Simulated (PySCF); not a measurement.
# From computed data to an observable: oscillator strength and radiative lifetime

B(F)(Me)2(NH3) (C2H9BFN), SMILES CB(C)F.N (of its parts, which are bonded in the computed structure), neutral, multiplicity 1.

Geometry: B3LYP-D3(BJ)/def2-SVP.

TDA-B3LYP/def2-SVPD in PySCF puts the first singlet state with f over 0.02 at 6.90 eV (vertical), with the transition dipole (0.049, -0.625, 0.000) in atomic units.

Q: Find the oscillator strength, the wavelength and the radiative lifetime that this transition would have in vacuum if emission retraced absorption.

A: 
|μ|² = 0.3930 au, so |μ| = 1.59 D. ΔE = 6.90/27.211 = 0.2536 hartree. f = (2/3) ΔE |μ|² = 0.066 (the program prints 0.066).
λ = 1239.84/6.90 = 180 nm; ν = 55652 cm⁻¹.
Einstein's coefficient A = 0.6670 ν² f s⁻¹ (ν in cm⁻¹) = 1.4e8 s⁻¹, so τ = 1/A = 7.3 ns. This state is S2; the lower singlet has f = 0.016. The figure is the radiative limit of this one transition; relaxation, internal conversion, crossing to triplets and a medium change what is measured.
